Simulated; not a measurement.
Results of a calculation; reference values are marked as such.
Trend from Tl to U: ionisation energy by Delta-SCF between NIST ground configurations, and size. Code: a radial shooting solver on a logarithmic mesh with Libxc functionals. Model: scalar-relativistic Kohn-Sham, LDA (Slater exchange, Perdew-Wang correlation), spin-polarised, spherical densities, finite nucleus; open shells are filled with parallel spins first (spin-orbit coupling, left out, can overturn this in heavy ions); Fermi nuclear charge, rms radius of each element as measured or else 0.836 A^(1/3) + 0.57 fm.

| species | configuration | IE (eV) | NIST (eV) | kind | r at 0.001 e/bohr^3 (bohr) |
|---|---|---|---|---|---|
| Tl | [Hg] 6p1 | 5.528 | 6.108 | exp. | 4.58 |
| Pb | [Hg] 6p2 | 7.156 | 7.417 | exp. | 4.74 |
| Bi | [Hg] 6p3 | 8.647 | 7.286 | exp. | 4.75 |
| Po | [Hg] 6p4 | 8.621 | 8.418 | exp. | 4.72 |
| At | [Hg] 6p5 | 10.260 | 9.318 | exp. | 4.66 |
| Rn | [Rn] | 11.810 | 10.749 | exp. | 4.57 |
| Fr | [Rn] 7s1 | 4.296 | 4.073 | exp. | 4.93 |
| Ra | [Rn] 7s2 | 5.492 | 5.278 | exp. | 5.48 |
| Ac | [Rn] 6d1 7s2 | 5.369 | 5.380 | exp. | 5.52 |
| Th | [Rn] 6d2 7s2 | 6.617 | 6.307 | exp. | 5.45 |
| Pa | [Rn] 5f2 6d1 7s2 | 5.797 | 5.9 | semi-emp. | 5.40 |
| U | [Rn] 5f3 6d1 7s2 | 5.876 | 6.194 | exp. | 5.35 |

Reference values: NIST Atomic Spectra Database (exp. = measured, semi-emp. = semi-empirical, theory = theoretical value adopted there). Open shells are spherical and high-spin; term and fine-structure splittings are not resolved. Spin-orbit splitting is averaged out at the scalar-relativistic level.

Cost: 24 timed runs behind this took 0.35 to 0.41 s of wall time each (median 0.38 s), on one thread (processor not recorded).
